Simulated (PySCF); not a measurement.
# Orbital picture of AtBr

B3LYP at R = 2.601 Å; At def2-SVP with ECP60, Br def2-SVP; scalar-relativistic core potentials (PySCF 2.14). State: ¹Σ⁺ (singlet), closed shell. Only the outer orbitals are listed, counted within each symmetry, core potentials removing the inner ones.

```json
{"orbital": "10σ", "occ.": "2", "ε (eV)": "-22.27", "on At (%)": "56", "main shells (%)": "54 At s, 42 Br s"}
{"orbital": "11σ", "occ.": "2", "ε (eV)": "-20.05", "on At (%)": "45", "main shells (%)": "55 Br s, 44 At s"}
{"orbital": "12σ", "occ.": "2", "ε (eV)": "-10.59", "on At (%)": "41", "main shells (%)": "57 Br p, 39 At p"}
{"orbital": "6π", "occ.": "2", "ε (eV)": "-8.90", "on At (%)": "31", "main shells (%)": "69 Br p, 30 At p"}
{"orbital": "6π", "occ.": "2", "ε (eV)": "-8.90", "on At (%)": "31", "main shells (%)": "69 Br p, 30 At p"}
{"orbital": "7π", "occ.": "2", "ε (eV)": "-7.08", "on At (%)": "70", "main shells (%)": "70 At p, 30 Br p"}
{"orbital": "7π", "occ.": "2", "ε (eV)": "-7.08", "on At (%)": "70", "main shells (%)": "70 At p, 30 Br p"}
{"orbital": "13σ", "occ.": "0", "ε (eV)": "-4.00", "on At (%)": "61", "main shells (%)": "58 At p, 38 Br p"}
{"orbital": "14σ", "occ.": "0", "ε (eV)": "6.17", "on At (%)": "85", "main shells (%)": "77 At s, 14 Br s"}
{"orbital": "15σ", "occ.": "0", "ε (eV)": "7.30", "on At (%)": "83", "main shells (%)": "56 At p, 26 At d, 17 Br d"}
```

Question: Which are the highest filled and the lowest empty level, where do they sit, and how wide is the gap?

Answer: Highest filled 7π at -7.08 eV (in %: 70 At p, 30 Br p); lowest empty 13σ at -4.00 eV (in %: 58 At p, 38 Br p); the gap at B3LYP is 3.08 eV.

```json
{"bond order (Mayer)": "1.04", "⟨S²⟩": "0.000", "charge on At (Mulliken, basis-dependent)": "0.15", "charge on At (Löwdin, basis-dependent)": "0.10", "dipole moment (positive dipole means At(−)Br(+))": "-1.48 D", "polarisability along the bond": "70.2 bohr³", "polarisability across the bond": "30.0 bohr³"}
```

These are scalar-relativistic numbers at best; spin–orbit coupling would shift them, the dissociation energy most.
